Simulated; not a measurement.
Mulliken charges of CH5InN2, SMILES `N=[C](N)[InH2]` from ωB97M-V/def2-TZVPP (PBE0-D4/def2-TZVP geometry).

```tsv
atom	x (Å)	y (Å)	z (Å)	charge (e)
N1	-0.467	1.489	-0.790	-0.287
C2	0.123	0.460	-0.316	-0.046
N3	1.450	0.273	-0.587	-0.233
In4	-0.856	-0.991	0.995	0.377
H5	-1.429	1.554	-0.477	0.118
H6	1.859	0.874	-1.290	0.127
H7	1.857	-0.637	-0.477	0.129
H8	-0.084	-2.464	1.467	-0.094
H9	-2.454	-0.559	1.475	-0.092
```

Question: By hand: the dipole of these point charges (1 e Å = 4.8032 D).

Answer: Σ q r = (0.008, -0.390, 0.198) e Å, of length 0.437 e Å = 2.10 D.

Question: How does the dipole of the full density compare? (Best estimate.)

Answer: The calculation gave: (0.148, -0.478, 0.131) e Å, 2.48 D; the point charges give 0.85 times that, at 19° from its direction.

Point charges leave out the atoms' own dipoles, such as those of lone pairs, and Mulliken's split depends on the basis, so the two needn't agree.

Wall times of runs on this molecule (9 atoms): PBE0-D4/def2-TZVPP single point, 4 s; B97M-V/def2-TZVPP single point, 13 s; PBE0-D4/def2-TZVP relaxation, 97 s; PBE0-D4/def2-TZVP vibrational analysis, 3 min. They ran on 2 threads of Arm Neoverse V1. The hosts were shared, and the program was a development build.
